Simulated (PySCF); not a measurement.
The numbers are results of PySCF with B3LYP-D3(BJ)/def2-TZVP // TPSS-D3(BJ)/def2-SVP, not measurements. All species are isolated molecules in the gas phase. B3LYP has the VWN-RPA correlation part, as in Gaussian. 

Reference species: [Cu(CO)(CH3)] (neutral, multiplicity 1).

The HOMO–LUMO gap comes out as 3.94 eV, the coordination number comes out as 2 and the LUMO comes out as -2.51 eV.

After one change: the HOMO–LUMO gap rises by 0.87 eV; the coordination number is nearly the same; the LUMO increases by 1.77 eV.

Question: What was changed between the two runs? The new species is one of these.
A. [Cu(NH3)(CN)]
B. [Cu(CNH)(H)]
C. [Cu(CO)(H)]
D. [Cu(NH3)(H)]

Answer: D, [Cu(NH3)(H)]
